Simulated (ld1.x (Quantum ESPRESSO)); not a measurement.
# Cutoff test, polonium (Po), TM

```json
{
 "Element": "polonium",
 "Generator": "ld1.x (Quantum ESPRESSO) 7.5",
 "Type": "norm-conserving Troullier–Martins (Kleinman–Bylander form)",
 "Functional": "PBE",
 "Relativity": "scalar-relativistic",
 "Frozen core": "[Xe] 4f14",
 "Valence charge": "16",
 "Reference configuration": "5d10 6s1 6p5",
 "Partial waves": "6s (bound): rc 1.55 bohr; 6p (bound): rc 2.00 bohr; 5d (bound): rc 1.05 bohr",
 "Local potential": "all-electron potential smoothed inside 1.90 bohr (lloc = -1)",
 "Core correction": "a·sin(br)/r model core, default radius (core density twice the valence density)"
}
```

The pseudo-atom Hamiltonian at the reference potential is diagonalised in spherical Bessel functions j_l(qr) that vanish at 20 bohr, with q² up to the cutoff. All-electron valence levels (Ry): 6s -1.3146, 6p -0.4604, 5d -2.5578.

Question: How do the lowest levels (Ry) of each channel move with the cutoff, and are there ghosts?

Answer:

| cutoff (Ry) | s #1 | s #2 | p #1 | p #2 | d #1 | d #2 | f #1 | Σ f·Δε (mRy) |
| --- | --- | --- | --- | --- | --- | --- | --- | --- |
| 8 | -1.2461 | -0.0503 | -0.4495 | 0.0236 | -0.3946 | 0.0638 | 0.1121 | 21759.1 |
| 15 | -1.3301 | -0.1036 | -0.4591 | 0.0233 | -1.1599 | 0.0587 | 0.1121 | 14004.2 |
| 30 | -1.9589 | -1.3042 | -0.4604 | 0.0231 | -2.3072 | 0.0540 | 0.1121 | 2520.7 |
| 45 | -2.0430 | -1.3092 | -0.4606 | 0.0231 | -2.5420 | 0.0531 | 0.1121 | 166.3 |
| 60 | -2.0484 | -1.3134 | -0.4607 | 0.0231 | -2.5553 | 0.0530 | 0.1121 | 28.4 |
| 90 | -2.0506 | -1.3144 | -0.4608 | 0.0231 | -2.5572 | 0.0530 | 0.1121 | 8.3 |
| 140 | -2.0520 | -1.3150 | -0.4608 | 0.0231 | -2.5578 | 0.0530 | 0.1121 | 1.5 |
| 200 | -2.0523 | -1.3151 | -0.4608 | 0.0231 | -2.5579 | 0.0530 | 0.1121 | 0.2 |
| 400 | -2.0524 | -1.3151 | -0.4608 | 0.0231 | -2.5580 | 0.0530 | 0.1121 | 0.0 |

Result: ghost state, extra bound levels that the all-electron valence spectrum of the same l lacks: s at -27.9 eV (a true bound ghost makes a file unfit for plane-wave use); 10 mRy is reached at 90 Ry and 1 mRy at 160 Ry.

The run behind this took 2.5 s on one thread (processor not recorded).
